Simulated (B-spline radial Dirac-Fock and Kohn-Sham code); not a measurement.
**Compton profile of Bk⁴⁶⁺**

System: berkelium as Bk⁴⁶⁺, configuration [Kr] 4d10 4f5.

Input file task.json (cfg lists n, l and occupation; rrms is the nuclear radius in fm):

```json
{"items": [{
  "Z": 97,
  "q": 46,
  "cfg": [[1, 0, 2], [2, 0, 2], [2, 1, 6], [3, 0, 2], [3, 1, 6], [3, 2, 10], [4, 0, 2], [4, 1, 6], [4, 2, 10], [4, 3, 5]],
  "A": 247,
  "rrms": 5.8153,
  "do": ["scatter"],
  "s": [0.0, 0.1, 0.12, 0.14, 0.17, 0.2, 0.24, 0.28, 0.34, 0.41, 0.49, 0.58, 0.69, 0.83, 0.99, 1.19, 1.42, 1.7, 2.03, 2.43, 2.9, 3.47, 4.15],
  "pz": [0, 0.1, 0.13, 0.18, 0.24, 0.32, 0.43, 0.57, 0.77, 1.0, 1.4, 1.8, 2.5, 3.3, 4.4, 5.9, 7.9, 11.0, 14.0, 19.0, 25.0],
  "hv_scatter": [2000, 5000, 8047.8, 10000, 17479.3, 20000, 30000, 200000]
}]}
```

Launch: `python xray_run.py task.json out`

Method: the impulse approximation on relativistic Hartree-Fock (Dirac-Fock) wave functions, averaged over the configuration. Computed with a B-spline atomic structure program. pz is in atomic units of momentum; subshell profiles are per electron, for a selection of subshells; open shells are spread over both j values by their weights.

| pz | J total | J 2p3/2 | J 3d5/2 | J 4s1/2 | J 4f7/2 |
| --- | --- | --- | --- | --- | --- |
| 0 | 1.959 | 0.0143 | 0.0233 | 0.0980 | 0.0378 |
| 0.57 | 1.955 | 0.0143 | 0.0233 | 0.0963 | 0.0378 |
| 0.77 | 1.952 | 0.0143 | 0.0233 | 0.0949 | 0.0378 |
| 1 | 1.947 | 0.0143 | 0.0233 | 0.0928 | 0.0378 |
| 1.4 | 1.935 | 0.0143 | 0.0233 | 0.0881 | 0.0378 |
| 1.8 | 1.918 | 0.0143 | 0.0233 | 0.0823 | 0.0378 |
| 2.5 | 1.879 | 0.0143 | 0.0233 | 0.0700 | 0.0378 |
| 3.3 | 1.817 | 0.0143 | 0.0233 | 0.0549 | 0.0377 |
| 4.4 | 1.702 | 0.0143 | 0.0233 | 0.0360 | 0.0376 |
| 5.9 | 1.497 | 0.0143 | 0.0232 | 0.0192 | 0.0368 |
| 7.9 | 1.191 | 0.0142 | 0.0229 | 0.0121 | 0.0336 |
| 11 | 0.7974 | 0.0139 | 0.0214 | 0.0112 | 0.0238 |
| 14 | 0.5627 | 0.0134 | 0.0187 | 0.00714 | 0.0139 |
| 19 | 0.3450 | 0.0121 | 0.0127 | 0.00187 | 0.00452 |
| 25 | 0.2034 | 0.00981 | 0.00659 | 0.00122 | 0.00107 |

J(0) = 1.959. The 4d5/2 subshell gives the largest part, 15 %.

Mean momentum ⟨p⟩ by subshell (a.u.): 1s1/2 124, 2s1/2 43.9, 2p1/2 56.7, 2p3/2 44.0, 3s1/2 21.7, 3p1/2 25.8, 3p3/2 22.0, 3d3/2 26.4, 3d5/2 25.3, 4s1/2 12.4, 4p1/2 13.9, 4p3/2 12.5, 4d3/2 14.2, 4d5/2 13.7, 4f5/2 15.4, 4f7/2 15.2.
